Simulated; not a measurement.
Consider the ligand exchange at a B–C bond: `CB[SiH2][AlH2]` + `BO` → `BOB[SiH2][AlH2]` + CH₄.

Computed with an electronic-structure code on PBE0-D4/def2-TZVP structures; ΔE is electronic, products minus reactants. CCSD(T)/CBS is the MP2 limit (def2-TZVPP, def2-QZVPP) plus CCSD(T) − MP2 in def2-TZVPP, frozen cores. This one scheme is used for every species. DFT in def2-TZVPP. B3LYP here is the variant with VWN-RPA as its local correlation; programs differ in this. HSE06 is defined as in plane-wave codes. One conformer a species, not always the lowest.

`CB[SiH2][AlH2]`:

Z-matrix (Å, degrees):
```
C
B 1 1.555
H 1 1.094 2 113.2
H 1 1.091 2 116.2 3 -128.6
H 1 1.103 2 104.8 3 113.7
Si 2 1.992 1 123.5 3 138.2
H 2 1.202 1 118.5 3 -38.4
Al 6 2.463 2 101.8 1 -89.7
H 6 1.491 2 115.0 1 152.3
H 6 1.494 2 113.6 1 25.4
H 8 1.590 6 119.7 2 78.9
H 8 1.589 6 121.4 2 -99.3
```

`BO`:

```xyz
5

B     0.304   -0.287   -0.048
O    -0.245    0.943   -0.072
H     1.448   -0.374   -0.387
H    -0.342   -1.240    0.299
H    -1.164    0.958    0.209
```

`BOB[SiH2][AlH2]`:

Cartesian coordinates in Å:
```
B -0.494 1.037 -2.543
O 0.150 0.252 -1.682
B 0.814 -0.462 -0.772
Si 0.897 0.140 1.157
Al -0.956 -0.942 2.352
H 0.131 1.867 -3.139
H -1.672 0.876 -2.688
H 1.301 -1.499 -1.138
H 2.197 -0.279 1.758
H 0.780 1.625 1.257
H -2.367 -0.220 2.466
H -0.781 -2.394 2.974
```

CH₄:

```xyz
5

C     0.000    0.000    0.000
H    -0.270    0.596    0.871
H    -0.769    0.105   -0.765
H     0.085   -1.047    0.288
H     0.955    0.346   -0.395
```

| level | ΔE (kJ/mol) | difference from CCSD(T)/CBS |
| --- | --- | --- |
| LDA (SPW92) | -110.2 | -5.7 |
| revPBE-D4 | -103.1 | 1.4 |
| BLYP-D4 | -116.7 | -12.2 |
| r2SCAN-D4 | -108.4 | -3.9 |
| B97M-V | -106.5 | -2.0 |
| PBE0-D4 | -103.2 | 1.3 |
| B3LYP-D4 | -114.6 | -10.1 |
| r2SCANh-D4 | -107.5 | -3.0 |
| r2SCAN0-D4 | -106.4 | -1.9 |
| HSE06-D4 | -103.4 | 1.1 |
| BHLYP-D4 | -114.0 | -9.5 |
| CAM-B3LYP-D4 | -115.1 | -10.6 |
| ωB97X-V | -104.9 | -0.4 |
| ωB97M-V | -104.5 | 0.0 |
| B2PLYP | -111.5 | -7.0 |
| PBE-QIDH | -102.4 | 2.1 |
| PBE | -106.2 | -1.7 |
| revPBE | -105.0 | -0.5 |
| BLYP | -117.9 | -13.4 |
| r2SCAN | -108.4 | -3.9 |
| PBE0 | -103.5 | 1.0 |
| r2SCANh | -107.5 | -3.0 |
| r2SCAN0 | -106.3 | -1.8 |
| HSE06 | -103.6 | 0.9 |
| BHLYP | -114.5 | -10.0 |
| CAM-B3LYP | -115.3 | -10.8 |
| LC-ωPBE | -103.6 | 0.9 |
| HF/def2-SVP | -119.8 | -15.3 |
| MP2/def2-SVP | -114.7 | -10.2 |
| CCSD/def2-SVP | -114.1 | -9.6 |
| CCSD(T)/def2-SVP | -115.0 | -10.5 |
| HF/def2-TZVPP | -114.8 | -10.3 |
| SCS-MP2/def2-TZVPP | -105.7 | -1.2 |
| CCSD/def2-TZVPP | -103.4 | 1.1 |
| CCSD(T)/def2-TZVPP | -103.2 | 1.3 |
| MP2/def2-QZVPP | -104.2 | 0.3 |
| SCS-MP2/def2-QZVPP | -106.7 | -2.2 |
| HF/CBS(def2) | -115.9 | -11.4 |
| MP2/CBS(def2) | -104.5 | 0.0 |
| CCSD/CBS(def2) | -104.8 | -0.3 |
| CCSD(T)/CBS | -104.5 | 0 |

Largest T1 diagnostic among the species: 0.017.

In def2-TZVPP, CCSD(T) changes the Hartree–Fock value by +11.6 kJ/mol (the triples alone add +0.3 kJ/mol) and MP2 changes it by +11.7 kJ/mol. Leaving LDA and LC-ωPBE aside and taking each functional with its dispersion term where it has one, the values spread over 14.3 kJ/mol, from BLYP-D4 to PBE-QIDH. LDA lies −4.0 kJ/mol from PBE without D4.

CCSD(T)/CBS has its own doubt, a few kJ/mol and more with outer-core shells, so smaller differences from it don't rank the levels.

Wall times of runs on species here (5 to 12 atoms): HSE06-D4/def2-TZVPP single point, 0.86 s on 2 threads; BHLYP-D4/def2-TZVPP single point (4 runs), 0.25 to 5.5 s each on 2 to 4 threads; r2SCANh-D4/def2-TZVPP single point (4 runs), 0.7 to 9 s each on 2 to 4 threads; LC-wPBE/def2-TZVPP single point (2 runs), 2.2 to 4.7 s each on 2 to 4 threads; CCSD(T)/def2-QZVPP single point (2 runs), 4.8 to 37 s each on 2 threads; PBE0-D4/def2-TZVP vibrational analysis (4 runs), 1.7 s to 4.4 min each on 2 to 4 threads. The processor was Arm Neoverse V1 (where recorded). Some hosts were shared, and the program was a development build.
